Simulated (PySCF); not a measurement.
**Core binding energy against partial charge**

Species: C6H9P.
Bonds: C1–C2 (triple), C2–P3, P3–C4, P3–C5, C5–C6 (double), C5–C7. Hydrogens: H8 on C1; H9, H10, H11 on C4; H12, H13 on C6; H14, H15, H16 on C7.

Binding energies: delta-SCF UKS SCAN, pcX-2 on the ionised atom, pcseg-1 elsewhere, spin-free X2C (PySCF). Charges: PBE0/pcSseg-1 ground-state density, for the ionised atom.

```csv
atom,environment,C 1s (eV),Mulliken (e),IAO (e),Hirshfeld (e),ESP (e)
C6,terminal =CH2 carbon,289.69,-0.061,-0.314,-0.109,-0.572
C1,terminal alkyne carbon,290.04,-0.344,-0.214,-0.095,-0.553
C2,alkyne carbon,290.26,-0.109,-0.271,-0.106,+0.258
C5,fully substituted alkene carbon,290.31,-0.622,-0.170,-0.041,+0.325
C4,sp3 carbon bound to phosphorus,290.45,-0.469,-0.598,-0.158,-0.224
C7,allylic carbon,290.82,-0.186,-0.415,-0.117,-0.431
```

**Question.** Give the correlation coefficient and slope of binding energy on charge for each scheme.

**Answer.** ESP: r = 0.24, slope 0.2 eV per e; Hirshfeld: r = -0.19, slope -1.9 eV per e; Mulliken: r = -0.27, slope -0.5 eV per e; IAO: r = -0.42, slope -1.0 eV per e. On 6 points no scheme stands out.

**Question.** The point-charge model writes a binding energy as kq + V + constant, with V the potential of the other atoms' charges at the site. What does it give with the ESP charges?

**Answer.** V = Σ 14.40 eV Å × q/r over all other atoms: +7.34 eV at C6, +7.03 eV at C1, -5.75 eV at C2, -6.43 eV at C5, +2.87 eV at C4, +6.06 eV at C7. Fitting binding energy − V to q gives k = 16.0 eV per e and leaves an rms residual of 0.24 eV, against 0.34 eV for the fit on q alone. The model has no term for differences in relaxation between sites.

The unrestricted hole states depart most from a pure doublet (⟨S²⟩ = 0.75; over 0.85 named) for C 1s of C2 (0.86) and C 1s of C5 (0.86), which makes these values less certain. Geometry: PBE0-D3(BJ)/def2-SVP, one conformer, isolated molecule.

Conformer computed: `[CH:1]#[C:2][P:3]([CH3:4])[C:5](=[CH2:6])[CH3:7]`: C2–P3–C5–C6 -12°.

Run times: of two timed runs behind this (inputs of 16 atoms), the shorter took 18 s of wall time and the longer 95 s, on one thread of Arm Neoverse V2. Among them: PBE0/pcSseg-1 NMR shielding, 18 s. The hosts were shared with other jobs, which can slow a run.
